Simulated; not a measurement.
No2+, 100 electrons, occupied as [Rn] 5f14. Method: non-relativistic Kohn-Sham, PBE, spin-unpolarised, spherical densities, point nucleus; relativity is left out, which matters for an element this heavy; computed with a radial shooting solver on a logarithmic mesh with Libxc functionals.

Normalised radial functions P(r) = r R(r), r in bohr:

```
   r/bohr * 5d, o 6p (the largest magnitude, 1.25, reaches the edge; | marks zero, & curves that meet)
 0.002493                             &
 0.003872                             &
  0.00606                             *o
 0.009409                             *o
  0.01473                             |*o
  0.02287                             | *o
  0.03551                             |  o *
  0.05557                             |o        *
  0.08629                         o   |           *
    0.134                          o  | *
   0.2097             *               |    o
   0.3256                     *       |  o
   0.5096                   o         |                      *
   0.7913                             o                          *
    1.229                             |         *       o
    1.923                             |*              o
    2.986                             *     o
    4.674                             *o
```

5d: eigenvalue -163.53 eV, 2 radial nodes at r = 0.140, 0.367 bohr, <r> = 0.721 bohr, 90 % of the charge inside 1.04 bohr. 6p: eigenvalue -36.502 eV, 4 radial nodes at r = 0.0587, 0.160, 0.357, 0.787 bohr, <r> = 1.68 bohr, 90 % of the charge inside 2.43 bohr.

Cost: the calculation behind this took 0.13 s of wall time on one thread (processor not recorded).
